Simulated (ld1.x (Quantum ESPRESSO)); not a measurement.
# Building the PAW potential for samarium (PBE, scalar-relativistic).

Input for ld1.x (Quantum ESPRESSO) 7.5:

```
&input
   title='Sm', zed=62., rel=1, dft='PBE', iswitch=3,
   config='[Xe] 4f6 5d0 6s2 6p0',
   nld=4, rlderiv=3.50, eminld=-5.0, emaxld=5.0, deld=0.02
 /
 &inputp
   pseudotype=3, lpaw=.true., tm=.true., lloc=-2, rcloc=1.85,
   nlcc=.true., new_core_ps=.true.,
   which_augfun='BESSEL', rmatch_augfun=0.85,
   file_pseudopw='Sm.UPF', file_wfcaegen='ae.wfc', file_wfcncgen='nc.wfc', file_beta='beta', file_chi='chi', file_wfcusgen='us.wfc'
 /
8
5S  1  0   2.00   0.00  2.15  2.95  0.0
6S  2  0   2.00   0.00  2.15  2.95  0.0
5P  2  1   6.00   0.00  2.20  2.50  0.0
6P  3  1   0.00   0.00  2.20  2.50  0.0
5D  3  2   0.00   0.00  2.65  3.20  0.0
5D  3  2   0.00   4.05  2.65  3.20  0.0
4F  4  3   6.00   0.00  1.00  1.20  0.0
4F  4  3   0.00   1.60  1.00  1.20  0.0
 &test
   configts(1)='4f6 5s2 5p6 5d0 6s2 6p0'
 /
```

Command:

```bash
ld1.x < Sm.in > Sm.out
```

The program printed (shortened: banner, matrices, multipoles, cross overlaps and the repeated all-electron block are left out):

```
Program LD1 v.7.5
     --------------------------- All-electron run ----------------------------

     Sm
     scalar relativistic calculation

     atomic number is 62.00
     dft =PBE   lsd =0 sic =0 latt =0  beta=0.20 tr2=1.0E-14
     Exchange-correlation= PBE
                           (   1   4   3   4   0   0   0)
     mesh =1259 r(mesh) =  99.27220 a.u. xmin = -7.00 dx = 0.01250
     1 Ry =  13.60569312 eV, c = 137.03599908

     n l     nl                  e(Ry)          e(Ha)          e(eV)
     1 0     1S 1( 2.00)     -3430.9348     -1715.4674    -46680.2466
     2 0     2S 1( 2.00)      -560.6449      -280.3224     -7627.9623
     2 1     2P 1( 6.00)      -500.0836      -250.0418     -6803.9843
     3 0     3S 1( 2.00)      -122.8350       -61.4175     -1671.2552
     3 1     3P 1( 6.00)      -103.9062       -51.9531     -1413.7157
     4 0     4S 1( 2.00)       -24.4078       -12.2039      -332.0844
     4 1     4P 1( 6.00)       -18.1886        -9.0943      -247.4685
     3 2     3D 1(10.00)       -78.2939       -39.1469     -1065.2424
     5 0     5S 1( 2.00)        -3.1802        -1.5901       -43.2685
     5 1     5P 1( 6.00)        -1.7074        -0.8537       -23.2302
     4 2     4D 1(10.00)        -9.4665        -4.7333      -128.7985
     4 3     4F 1( 6.00)        -0.1815        -0.0908        -2.4700
     5 2     5D 1( 0.00)        -0.1236        -0.0618        -1.6818
     6 0     6S 1( 2.00)        -0.2633        -0.1316        -3.5822
     6 1     6P 1( 0.00)        -0.0888        -0.0444        -1.2080

     final scf error:  7.8E-15 reached in  28 iterations

     Etot =  -20854.432852 Ry,  -10427.216426 Ha, -283739.013644 eV

     Ekin =   22293.799343 Ry,   11146.899671 Ha,  303322.592400 eV
     Encl =  -50769.955657 Ry,  -25384.977828 Ha, -690760.436536 eV
     Eh   =    8092.225354 Ry,    4046.112677 Ha,  110100.334842 eV
     Exc  =    -470.501892 Ry,    -235.250946 Ha,   -6401.504350 eV

     normalization and overlap integrals

     s(1S/1S) =  1.000000  <r> =   0.0227  <r2> =    0.0007  r(max) =   0.0144
     s(2S/2S) =  1.000000  <r> =   0.0970  <r2> =    0.0111  r(max) =   0.0819
     s(2P/2P) =  1.000000  <r> =   0.0855  <r2> =    0.0089  r(max) =   0.0662
     s(3S/3S) =  1.000000  <r> =   0.2549  <r2> =    0.0742  r(max) =   0.2341
     s(3P/3P) =  1.000000  <r> =   0.2533  <r2> =    0.0743  r(max) =   0.2283
     s(4S/4S) =  1.000000  <r> =   0.5791  <r2> =    0.3785  r(max) =   0.5408
     s(4P/4P) =  1.000000  <r> =   0.6132  <r2> =    0.4276  r(max) =   0.5615
     s(3D/3D) =  1.000000  <r> =   0.2310  <r2> =    0.0627  r(max) =   0.1869
     s(5S/5S) =  1.000000  <r> =   1.4099  <r2> =    2.2375  r(max) =   1.2654
     s(5P/5P) =  1.000000  <r> =   1.6611  <r2> =    3.1415  r(max) =   1.4339
     s(4D/4D) =  1.000000  <r> =   0.6707  <r2> =    0.5221  r(max) =   0.5903
     s(4F/4F) =  1.000000  <r> =   1.0194  <r2> =    1.4728  r(max) =   0.6129
     s(5D/5D) =  1.000000  <r> =   3.3473  <r2> =   14.1568  r(max) =   2.1660
     s(6S/6S) =  1.000000  <r> =   4.3206  <r2> =   21.2266  r(max) =   3.6615
     s(6P/6P) =  1.000000  <r> =   6.0658  <r2> =   42.3694  r(max) =   4.9425

     ------------------------ End of All-electron run ------------------------

     --------------------- Generating PAW atomic setup --------------------

      Generating local potential from pseudized AE potential:
      Matching radius rcloc =   1.8500
      Enforcing V''(0)=0 (lloc=-2)

      Local pseudo, rcloc= 1.864 Estimated cut-off energy=     9.11 Ry

      Computing core charge for nlcc:

       r > 0.90 : true rho core
      Core charge pseudized with two Bessel functions
      Integrated core pseudo-charge :  25.12
      Wfc-us  5S rcutus= 2.924  Estimated cut-off energy=     6.86 Ry
      Wfc-us  6S rcutus= 2.924  Estimated cut-off energy=    13.95 Ry
      Wfc-us  5P rcutus= 2.516  Estimated cut-off energy=    13.37 Ry
      Wfc-us  6P rcutus= 2.516  Estimated cut-off energy=    24.34 Ry
      Wfc-us  5D rcutus= 3.231  Estimated cut-off energy=    10.89 Ry
      Wfc-us  5D rcutus= 3.231  Estimated cut-off energy=    13.91 Ry
      Wfc-us  4F rcutus= 1.189  Estimated cut-off energy=   111.13 Ry
      Wfc-us  4F rcutus= 1.189  Estimated cut-off energy=   133.45 Ry

     Required augmentation: BESSEL   radius:    0.850000
     Suggested rho cutoff for augmentation: 209.58 Ry

     Estimated PAW energy = -603.836899 Ryd

     ------------------- End of pseudopotential generation -------------------

     Computing logarithmic derivative in   3.50481
     Computing logarithmic derivative in   3.50481
     Computing the partial wave expansion
     R is outside the sphere for l=    0 j= 0.00
     R is outside the sphere for l=    0 j= 0.00
     R is outside the sphere for l=    1 j= 0.00
     R is outside the sphere for l=    1 j= 0.00
     R is outside the sphere for l=    2 j= 0.00
     R is outside the sphere for l=    2 j= 0.00
     R is outside the sphere for l=    3 j= 0.00
     R is outside the sphere for l=    3 j= 0.00

     ---------------------- Testing the pseudopotential ----------------------

     Sm
     scalar relativistic calculation

     atomic number is 62.00   valence charge is 16.00
     dft = SLA  PW   PBX  PBC   lsd =0 sic =0 latt =0  beta=0.20 tr2=1.0E-14
     mesh =1259 r(mesh) =  99.27220 xmin = -7.00 dx = 0.01250

     n l     nl             e AE (Ry)        e PS (Ry)    De AE-PS (Ry)
     4 3     4F   1( 6.00)       -0.18154       -0.18170        0.00015
     1 0     5S   1( 2.00)       -3.18018       -3.18030        0.00013
     2 1     5P   1( 6.00)       -1.70739       -1.70749        0.00010
     3 2     5D   1( 0.00)       -0.12361       -0.12368        0.00006
     2 0     6S   1( 2.00)       -0.26329       -0.26331        0.00002
     3 1     6P   1( 0.00)       -0.08879       -0.08882        0.00003

     eps = 2.6E-15  iter = 17

     Etot =  -20854.432852 Ry,  -10427.216426 Ha, -283739.013644 eV
     Etotps =  -603.836895 Ry,    -301.918448 Ha,   -8215.619495 eV

     Ekin =     315.303595 Ry,     157.651797 Ha,    4289.923954 eV
     Encl =    -597.402297 Ry,    -298.701149 Ha,   -8128.072325 eV
     Ehrt =     148.763406 Ry,      74.381703 Ha,    2024.029245 eV
     Ecxc =    -470.501599 Ry,    -235.250799 Ha,   -6401.500370 eV
     (Ecc =     -85.967747 Ry,     -42.983874 Ha,   -1169.650788 eV)

     ---------------------- End of pseudopotential test ----------------------
```

Generation and configuration tests took about 2.5 s on one core of a shared server CPU.

Transferability test of the new file with ld1.x, input:

```
&input
   title='Sm', zed=62., rel=1, dft='PBE', iswitch=2,
   config='[Xe] 4f6 5d0 6s2 6p0'
 /
 &test
   file_pseudo='Sm.UPF', nconf=8,
   configts(1)='4f6 5s2 5p6 5d0 6s2 6p0',
   configts(2)='4f6 5s2 5p6 5d0 6s1 6p0',
   configts(3)='4f6 5s2 5p6 5d0 6s0 6p0',
   configts(4)='4f5 5s2 5p6 5d0 6s0 6p0',
   configts(5)='4f6 5s2 5p6 5d0 6s1.5 6p0',
   configts(6)='4f5 5s2 5p6 5d0 6s2 6p0',
   configts(7)='4f5 5s2 5p6 5d1 6s1 6p0',
   configts(8)='4f7 5s2 5p6 5d0 6s0 6p0'
 /
```

```bash
ld1.x < Sm.test.in > Sm.test.out
```

Pseudopotential blocks of its output, shortened (energy terms left out):

```
     ---------------------- Testing the pseudopotential ----------------------

     n l     nl             e AE (Ry)        e PS (Ry)    De AE-PS (Ry)
     4 3     4F   1( 6.00)       -0.18154       -0.18170        0.00015
     1 0     5S   1( 2.00)       -3.18018       -3.18030        0.00013
     2 1     5P   1( 6.00)       -1.70739       -1.70749        0.00010
     3 2     5D   1( 0.00)       -0.12361       -0.12368        0.00006
     2 0     6S   1( 2.00)       -0.26329       -0.26331        0.00002
     3 1     6P   1( 0.00)       -0.08879       -0.08882        0.00003

     eps = 2.7E-15  iter = 17

     Etot =  -20854.432852 Ry,  -10427.216426 Ha, -283739.013644 eV
     Etotps =  -603.836895 Ry,    -301.918448 Ha,   -8215.619494 eV

     ---------------------- End of pseudopotential test ----------------------
```

The test run then stopped with an error in new_paw_hamiltonian: “negative rho”.
